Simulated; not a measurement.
Tl3+, 78 electrons, occupied as [Kr] 4d10 4f14 5s2 5p5.75 5d10 6d0.25 (fractional occupations, a model configuration).

All-electron calculation, Dirac Kohn-Sham, LDA (Slater exchange, Perdew-Wang correlation), spin-unpolarised, spherical densities, finite nucleus; open shells fill j = l - 1/2 first; Fermi nuclear charge, rms radius 5.4759 fm. Program: a radial shooting solver on a logarithmic mesh with Libxc functionals.

Energy parts (eV):
total: -551564.51
kinetic: 638374.66
electron-nucleus: -1390957.87
Hartree: 211079.85
exchange-correlation: -10061.16

Orbitals (lengths in bohr, moments of r in powers of bohr; <r^-3> diverges for s and p1/2):
| orbital | occ. | eigenvalue (eV) | <r^-3> | <r^2> | small-component weight |
|---|---|---|---|---|---|
| 1s1/2 | 2 | -85398.36 | - | 0.0003695 | 9.50e-02 |
| 2s1/2 | 2 | -15221.70 | - | 0.005556 | 2.19e-02 |
| 2p1/2 | 2 | -14623.15 | - | 0.003914 | 2.20e-02 |
| 2p3/2 | 4 | -12559.88 | 22380 | 0.005097 | 1.94e-02 |
| 3s1/2 | 2 | -3657.272 | - | 0.03604 | 7.34e-03 |
| 3p1/2 | 2 | -3385.282 | - | 0.03276 | 7.29e-03 |
| 3p3/2 | 4 | -2926.702 | 5255 | 0.03913 | 6.54e-03 |
| 3d3/2 | 4 | -2473.909 | 921.6 | 0.02988 | 6.44e-03 |
| 3d5/2 | 6 | -2375.880 | 756.3 | 0.03161 | 6.23e-03 |
| 4s1/2 | 2 | -840.6032 | - | 0.1735 | 2.52e-03 |
| 4p1/2 | 2 | -723.1918 | - | 0.1762 | 2.43e-03 |
| 4p3/2 | 4 | -611.4375 | 1284 | 0.2081 | 2.13e-03 |
| 4d3/2 | 4 | -418.8295 | 203.7 | 0.2173 | 1.93e-03 |
| 4d5/2 | 6 | -397.9716 | 163.2 | 0.2284 | 1.86e-03 |
| 5s1/2 | 2 | -162.9221 | - | 0.8605 | 6.68e-04 |
| 4f5/2 | 6 | -149.0222 | 35.28 | 0.2591 | 1.49e-03 |
| 4f7/2 | 8 | -144.4156 | 33.45 | 0.2664 | 1.46e-03 |
| 5p1/2 | 2 | -123.2289 | - | 0.9929 | 5.83e-04 |
| 5p3/2 | 3.75 | -102.6594 | 232.6 | 1.200 | 4.91e-04 |
| 5d3/2 | 4 | -48.0720 | 23.83 | 1.967 | 3.07e-04 |
| 5d5/2 | 6 | -45.6971 | 18.58 | 2.102 | 2.88e-04 |
| 6s1/2 | 0 | -36.7065 | - | 5.159 | 1.21e-04 |
| 6p1/2 | 0 | -27.7766 | - | 6.900 | 9.06e-05 |
| 6p3/2 | 0 | -25.1716 | 30.02 | 8.184 | 7.83e-05 |
| 6d3/2 | 0.25 | -14.9189 | 2.659 | 16.44 | 4.35e-05 |
| 6d5/2 | 0 | -14.6480 | 2.177 | 17.10 | 4.25e-05 |
| 5f5/2 | 0 | -10.9103 | 0.2132 | 18.14 | 2.62e-05 |
| 5f7/2 | 0 | -10.8870 | 0.2044 | 18.29 | 2.59e-05 |
| 7d3/2 | 0 | -7.9407 | 1.112 | 57.33 | 2.03e-05 |
| 7d5/2 | 0 | -7.8268 | 0.9164 | 58.99 | 2.00e-05 |

The highest occupied level is 6d3/2 at -14.919 eV. The configuration is held as typed, so some empty levels lie below it. Summed over all electrons, <r^2> = 40.90 bohr^2, which gives a Langevin (diamagnetic) susceptibility term of -32.4 x 10^-6 cm^3/mol. The electron density at the nucleus is 2.512e+06 e/bohr^3. The density falls to 0.001 e/bohr^3 at r = 3.43 bohr.

Run time: the run behind this needed 0.19 s of wall time on one thread (processor not recorded).
